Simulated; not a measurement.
`C[O][Al]([Cl])[Cl]` + `C=N[SiH2]N` → `C=N[SiH2]NC` + `[OH][Al]([Cl])[Cl]`  (substitution at a C–O bond)

Program: an electronic-structure code. Geometries: PBE0-D4/def2-TZVP. ΔE: electronic, gas phase. CCSD(T)/CBS adds triple-zeta CCSD(T) − MP2 to the extrapolated MP2 energy (def2 sets, frozen cores). Functionals use def2-TZVPP. B3LYP here is the variant with VWN-RPA as its local correlation; programs differ in this. Each species was taken in one conformer, which may not be the lowest.

```csv
level,ΔE (kJ/mol)
PBE0-D4,-19.8
ωB97M-V,-18.3
B2PLYP,-16.3
PBE0,-18.5
B3LYP,-13.7
HF/def2-TZVPP,-9.6
CCSD(T)/def2-TZVPP,-19.3
MP2/def2-QZVPP,-22.8
```

What does CCSD(T)/CBS give? (Estimate.)

The program gave: -20.2 kJ/mol. The listed levels differ from it by 0.4, 1.9, 3.9, 1.7, 6.5, 10.6, 0.9, -2.6 kJ/mol.

Largest T1 diagnostic among the species: 0.012.

In def2-TZVPP, CCSD(T) changes the Hartree–Fock value by −9.7 kJ/mol (the triples alone add −1.0 kJ/mol) and MP2 changes it by −12.8 kJ/mol.

CCSD(T)/CBS has its own doubt, a few kJ/mol and more with outer-core shells, so smaller differences from it don't rank the levels.

Wall times of runs on species here (5 to 13 atoms): PBE0-D4/def2-TZVPP single point (4 runs), 1.8 to 2.9 s each; PBE0-D4/def2-TZVP vibrational analysis (3 runs), 37 s to 2.3 min each. They ran on 2 to 4 threads of various Arm Neoverse and Intel Xeon processors. The hosts were shared, so the times are rough. The program was a development build.
